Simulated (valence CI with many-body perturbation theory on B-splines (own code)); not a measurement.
**E1 line list for Es91+**

Method: valence CI with perturbative core correlation (CI+MBPT): six valence electrons over a frozen Dirac-Fock core [He], radial functions for each j: 9 s, 9 p, 8 d, 6 f, 3 g, 1 h, with the one-electron correlation potential Σ1 (screened to all orders), the two-electron term Σ2, the three-electron term Σ3, Breit, model QED; selected single and double excitations, second order for the rest, scaled by the run's own slope (own B-spline code, finite nucleus).

No measured spectrum was set against this ion. As an estimate, large intervals hold to a few tenths of a per cent, small ones and those within an open d or f shell to about a per cent. Among the levels kept, up to 1900 cm⁻¹ of a level comes from second order outside the variational space, and about a tenth of that is noise between levels of different J, which matters for small intervals.

Lines 201 to 219 of 219 in falling wavelength, among levels below 177950 × 10³ cm⁻¹, chosen from the strongest by gf and those to the six lowest levels. Wavelengths and rates use the calculated energies. Electric multipoles are in the length gauge with retardation, E1 and E2 with the static RPA response of the core. Weak lines are less certain than strong ones. Lines between different terms over intervals too small for the method are left out, as are lines whose strength nearly cancels. The highest levels of a list are the least certain.

Levels are named by their leading jj configuration (3d3/2^4 stands for four electrons in 3d with j = 3/2), which in mixed levels can hold well under half, so a name can repeat and another be missing. Letters in brackets count levels of one name in rising energy.

| λ vac (nm) | Upper | Lower | A (s⁻¹) | S (a.u.) |
| --- | --- | --- | --- | --- |
| 0.07181 | (2s^2 2p1/2^2 2p3/2 3d3/2) J=1 | (2s^2 2p1/2^2 2p3/2^2) J=2 | 8.93e+14 | 4.90e-04 |
| 0.07056 | (2s^2 2p1/2^2 2p3/2 3d5/2) J=1 | (2s^2 2p1/2^2 2p3/2^2) J=0 | 4.81e+15 | 2.50e-03 |
| 0.07034 | (2s^2 2p1/2^2 2p3/2 3d5/2) J=2 | (2s^2 2p1/2^2 2p3/2^2) J=2 | 3.45e+15 | 2.96e-03 |
| 0.07026 | (2s^2 2p1/2^2 2p3/2 3d5/2) J=3 | (2s^2 2p1/2^2 2p3/2^2) J=2 | 7.78e+15 | 9.33e-03 |
| 0.07018 | (2s^2 2p1/2^2 2p3/2 3d5/2) J=1 | (2s^2 2p1/2^2 2p3/2^2) J=2 | 4.58e+14 | 2.34e-04 |
| 0.05947 | (2s^2 2p1/2 2p3/2^2 3s) J=1 [a] | (2s^2 2p1/2^2 2p3/2^2) J=0 | 2.18e+11 | 6.80e-08 |
| 0.05925 | (2s^2 2p1/2 2p3/2^2 3s) J=2 [a] | (2s^2 2p1/2^2 2p3/2^2) J=2 | 8.31e+13 | 4.26e-05 |
| 0.05920 | (2s^2 2p1/2 2p3/2^2 3s) J=1 [a] | (2s^2 2p1/2^2 2p3/2^2) J=2 | 1.79e+14 | 5.49e-05 |
| 0.05919 | (2s^2 2p1/2 2p3/2^2 3s) J=3 | (2s^2 2p1/2^2 2p3/2^2) J=2 | 1.75e+14 | 1.25e-04 |
| 0.05919 | (2s^2 2p1/2 2p3/2^2 3s) J=1 [b] | (2s^2 2p1/2^2 2p3/2^2) J=0 | 1.77e+14 | 5.42e-05 |
| 0.05915 | (2s^2 2p1/2 2p3/2^2 3s) J=2 [b] | (2s^2 2p1/2^2 2p3/2^2) J=2 | 9.42e+13 | 4.81e-05 |
| 0.05892 | (2s^2 2p1/2 2p3/2^2 3s) J=1 [b] | (2s^2 2p1/2^2 2p3/2^2) J=2 | 2.50e+11 | 7.56e-08 |
| 0.05713 | (2s 2p1/2^2 2p3/2^2 3p1/2) J=3 | (2s^2 2p1/2^2 2p3/2^2) J=2 | 1.88e+15 | 1.21e-03 |
| 0.05712 | (2s 2p1/2^2 2p3/2^2 3p1/2) J=2 [a] | (2s^2 2p1/2^2 2p3/2^2) J=2 | 7.78e+14 | 3.58e-04 |
| 0.05695 | (2s 2p1/2^2 2p3/2^2 3p1/2) J=1 [a] | (2s^2 2p1/2^2 2p3/2^2) J=0 | 1.90e+15 | 5.18e-04 |
| 0.05694 | (2s 2p1/2^2 2p3/2^2 3p1/2) J=1 [b] | (2s^2 2p1/2^2 2p3/2^2) J=0 | 8.34e+12 | 2.28e-06 |
| 0.05670 | (2s 2p1/2^2 2p3/2^2 3p1/2) J=1 [a] | (2s^2 2p1/2^2 2p3/2^2) J=2 | 8.35e+12 | 2.25e-06 |
| 0.05669 | (2s 2p1/2^2 2p3/2^2 3p1/2) J=1 [b] | (2s^2 2p1/2^2 2p3/2^2) J=2 | 1.93e+15 | 5.20e-04 |
| 0.05669 | (2s 2p1/2^2 2p3/2^2 3p1/2) J=2 [b] | (2s^2 2p1/2^2 2p3/2^2) J=2 | 1.14e+15 | 5.11e-04 |

Cost: the run behind this took 4.7 min of wall time on one thread of Intel Xeon at 2.3 GHz. The host was shared with other jobs.
